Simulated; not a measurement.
Es, configuration [Rn] 5f11 7s2.

Method: Dirac Kohn-Sham, PBE, spin-unpolarised, spherical densities, finite nucleus; open shells fill j = l - 1/2 first; Fermi nuclear charge, rms radius 5.85 fm (estimated from 0.836 A^(1/3) + 0.57 fm); computed with a radial shooting solver on a logarithmic mesh with Libxc functionals.

Energy parts (eV):
| part | energy |
|---|---|
| total | -924361.92 |
| kinetic | 1181323.14 |
| electron-nucleus | -2432034.90 |
| Hartree | 341316.55 |
| exchange-correlation | -14966.70 |

Orbitals (lengths in bohr, moments of r in powers of bohr; <r^-3> diverges for s and p1/2):
| orbital | occ. | eigenvalue (eV) | <r^2> | <r^-3> | <1/r> | small-component weight |
|---|---|---|---|---|---|---|
| 1s1/2 | 2 | -138586.5 | 0.0002116 | - | 140.5 | 1.51e-01 |
| 2s1/2 | 2 | -26631.93 | 0.003076 | - | 36.18 | 3.62e-02 |
| 2p1/2 | 2 | -25785.05 | 0.002077 | - | 36.24 | 3.65e-02 |
| 2p3/2 | 4 | -20236.09 | 0.003233 | 46290 | 24.82 | 2.98e-02 |
| 3s1/2 | 2 | -6875.498 | 0.01996 | - | 13.04 | 1.26e-02 |
| 3p1/2 | 2 | -6479.636 | 0.01776 | - | 12.97 | 1.26e-02 |
| 3p3/2 | 4 | -5176.700 | 0.02379 | 11860 | 9.941 | 1.06e-02 |
| 3d3/2 | 4 | -4551.395 | 0.01768 | 2127 | 9.845 | 1.05e-02 |
| 3d5/2 | 6 | -4299.078 | 0.01926 | 1562 | 9.284 | 1.00e-02 |
| 4s1/2 | 2 | -1822.765 | 0.09117 | - | 5.598 | 4.70e-03 |
| 4p1/2 | 2 | -1638.466 | 0.08997 | - | 5.493 | 4.60e-03 |
| 4p3/2 | 4 | -1286.412 | 0.1158 | 3260 | 4.456 | 3.84e-03 |
| 4d3/2 | 4 | -994.5508 | 0.1130 | 557.5 | 4.282 | 3.63e-03 |
| 4d5/2 | 6 | -931.6880 | 0.1209 | 397.4 | 4.084 | 3.45e-03 |
| 4f5/2 | 6 | -547.1317 | 0.1100 | 102.5 | 3.843 | 3.11e-03 |
| 4f7/2 | 8 | -529.7859 | 0.1137 | 94.94 | 3.769 | 3.04e-03 |
| 5s1/2 | 2 | -415.8084 | 0.3747 | - | 2.535 | 1.62e-03 |
| 5p1/2 | 2 | -340.0339 | 0.3998 | - | 2.425 | 1.52e-03 |
| 5p3/2 | 4 | -249.7778 | 0.5155 | 830.6 | 2.028 | 1.23e-03 |
| 5d3/2 | 4 | -138.6574 | 0.6270 | 121.3 | 1.808 | 1.01e-03 |
| 5d5/2 | 6 | -125.2768 | 0.6752 | 84.72 | 1.729 | 9.52e-04 |
| 5f5/2 | 6 | -5.2813 | 1.643 | 11.13 | 1.188 | 4.88e-04 |
| 5f7/2 | 5 | -3.5082 | 1.834 | 9.848 | 1.145 | 4.58e-04 |
| 6s1/2 | 2 | -57.4857 | 1.838 | - | 1.051 | 3.87e-04 |
| 6p1/2 | 2 | -35.1408 | 2.315 | - | 0.9290 | 3.07e-04 |
| 6p3/2 | 4 | -21.4492 | 3.358 | 115.0 | 0.7505 | 2.10e-04 |
| 7s1/2 | 2 | -4.0127 | 17.37 | - | 0.3208 | 3.57e-05 |

The highest occupied level is 5f7/2 at -3.508 eV. For comparison, the ionisation energy in NIST's Atomic Spectra Database is 6.368 eV (measured). In exact Kohn-Sham theory the highest level is minus the ionisation energy, but local and semilocal functionals leave it too shallow, through self-interaction and a potential that decays too fast; potentials with the right tail come closer. The density falls to 0.001 e/bohr^3 at r = 5.05 bohr. Summed over all electrons, <r^2> = 89.64 bohr^2, which gives a Langevin (diamagnetic) susceptibility term of -71 x 10^-6 cm^3/mol. The electron density at the nucleus is 1.12e+07 e/bohr^3.

Beside tabulated values, note that spin-unpolarised runs miss the spin-polarisation part of the exchange energy of open shells.

The run behind this took 2.8 s (wall time) on one thread (processor not recorded).
